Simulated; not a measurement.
Results of a calculation; reference values are marked as such.
N+, configuration [He] 2s2 2p(up 2, down 0) (the NIST ground configuration). Code: a radial shooting solver on a logarithmic mesh with Libxc functionals. Model: scalar-relativistic Kohn-Sham, PBE, spin-polarised, spherical densities, finite nucleus; Fermi nuclear charge, rms radius 2.5582 fm.

Radial electron density D(r) = 4 pi r^2 rho(r):

r (bohr),D(r) (e/bohr),spin D(r)
0.01652,0.5703,-0.0000736
0.01833,0.6843,-0.0000828
0.02034,0.8189,-0.0000908
0.02257,0.9770,-0.0000959
0.02504,1.162,-0.0000955
0.02779,1.376,-0.0000852
0.03083,1.623,-0.0000588
0.03421,1.905,-0.00000671
0.03766,2.199,0.0000762
0.04179,2.556,0.000223
0.04637,2.951,0.000456
0.05145,3.384,0.000819
0.05709,3.851,0.00137
0.06335,4.346,0.00219
0.07029,4.858,0.00340
0.07799,5.374,0.00515
0.08654,5.878,0.00767
0.09603,6.349,0.0112
0.1066,6.762,0.0163
0.1182,7.093,0.0233
0.1312,7.315,0.0329
0.1456,7.405,0.0459
0.1615,7.344,0.0635
0.1792,7.124,0.0868
0.1989,6.746,0.117
0.2207,6.226,0.156
0.2448,5.595,0.206
0.2717,4.895,0.268
0.3015,4.181,0.343
0.3345,3.510,0.433
0.3712,2.939,0.539
0.4118,2.510,0.659
0.457,2.251,0.792
0.5071,2.167,0.936
0.5626,2.240,1.08
0.6243,2.429,1.23
0.6927,2.678,1.35
0.7686,2.925,1.44
0.8529,3.110,1.50
0.9464,3.186,1.50
1.042,3.136,1.45
1.156,2.946,1.35
1.283,2.634,1.21
1.423,2.235,1.03
1.579,1.794,0.836
1.752,1.360,0.645
1.944,0.9698,0.470
2.157,0.6487,0.323
2.394,0.4056,0.209
2.656,0.2361,0.127
2.947,0.1271,0.0720
3.27,0.06281,0.0377
3.629,0.02823,0.0180
4.026,0.01143,0.00774
4.468,0.004130,0.00297
4.957,0.001317,0.00100

D(r) has 2 maxima, at r = 0.147, 0.954 bohr, and minima at 0.507 bohr, inside which lie 2.16 electrons.

The run behind this took 0.11 s of wall time on one thread (processor not recorded).
